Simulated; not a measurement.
Species: Pb4+. Configuration: [Xe] 4f14 5d10. Method: Dirac Kohn-Sham, LDA (Slater exchange, Perdew-Wang correlation), spin-unpolarised, spherical densities, finite nucleus; Fermi nuclear charge, rms radius 5.5012 fm; computed with a radial shooting solver on a logarithmic mesh with Libxc functionals.

X-ray form factor f0, the Fourier transform of the density (f0(0) = 78):

| sin(theta)/lambda (1/angstrom) | f0 (electrons) |
|---|---|
| 0.05 | 77.380 |
| 0.1 | 75.600 |
| 0.15 | 72.878 |
| 0.2 | 69.510 |
| 0.25 | 65.804 |
| 0.3 | 62.022 |
| 0.4 | 54.922 |
| 0.5 | 48.910 |
| 0.6 | 43.971 |
| 0.8 | 36.281 |
| 1 | 30.253 |
| 1.25 | 24.316 |
| 1.5 | 20.058 |
| 2 | 15.328 |

Run time: the run behind this took 0.14 s on one thread of Arm Neoverse V2. The host was shared, so the time is rough.
